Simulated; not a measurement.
H3B3Cl3N3, charge +2, singlet, geometry from GFN2-xTB of the parent state (a state made from the parent by changing its charge); the program with B3LYP/6-31G.

Input for the program:
Input:
```yaml
crystal:
  periodic: [false, false, false]
  atoms:
    - {symbol: Cl, position_ang: [-1.64657899, -2.57122596, -0.80160105]}
    - {symbol: B, position_ang: [-0.74801581, -1.16806888, -0.36415518]}
    - {symbol: N, position_ang: [-1.39762621, 0.07263285, -0.12954413]}
    - {symbol: B, position_ang: [-0.67801320, 1.24217779, 0.23197843]}
    - {symbol: Cl, position_ang: [-1.49248487, 2.73435911, 0.51064538]}
    - {symbol: N, position_ang: [0.73311727, 1.14480397, 0.35690215]}
    - {symbol: B, position_ang: [1.42602901, -0.07410891, 0.13217674]}
    - {symbol: Cl, position_ang: [3.13906386, -0.16313315, 0.29095568]}
    - {symbol: N, position_ang: [0.66450893, -1.21743683, -0.22735802]}
    - {symbol: H, position_ang: [-2.40215759, 0.12483707, -0.22265281]}
    - {symbol: H, position_ang: [1.26003878, 1.96762163, 0.61342239]}
    - {symbol: H, position_ang: [1.14211880, -2.09245870, -0.39076958]}
basis:
  gaussian:
    orbitals: 6-31G
hamiltonian:
  xc: b3lyp
total_charge: 2
```

The log (banner, timings and long lists left out):

```
Functional definition: B3LYP
1290 factors; integrals over basis functions are off by at most 1.6e-4 eV
mean field evaluation 1: about -44067.8510 eV, gradient 1.2e2 eV
mean field evaluation 2: about -44004.9441 eV, gradient 1.9e2 eV
mean field evaluation 4: about -44088.5882 eV, gradient 3.8e1 eV
mean field evaluation 8: about -44090.0982 eV, gradient 4.0e1 eV
mean field evaluation 16: about -44096.8212 eV, gradient 1.7e-2 eV
mean field evaluation 32: about -44095.9977 eV, gradient 1.1e-2 eV
mean field evaluation 64: about -44085.6744 eV, gradient 4.2e1 eV
mean field evaluation 96: about -44096.7479 eV, gradient 2.8e0 eV
mean field evaluation 128: about -44096.7570 eV, gradient 1.6e0 eV
mean field evaluation 160: about -44096.1707 eV, gradient 3.9e0 eV
mean field evaluation 192: about -44096.4434 eV, gradient 1.0e1 eV
mean field evaluation 224: about -44096.5558 eV, gradient 8.1e0 eV
mean field -44096.82122296 eV, -1620.5282900447 hartree, gradient 6.0e-6 eV, S^2 0.000000; 21 other end points of the search recorded, 0 dependent functions left out
reference -44096.82148697 eV, -1620.5282997471 hartree; 44, 44 occupied and 55, 55 virtual orbitals, 1290 factors
Total energy: -44096.82148697 eV, -1620.5282997471 hartree
```
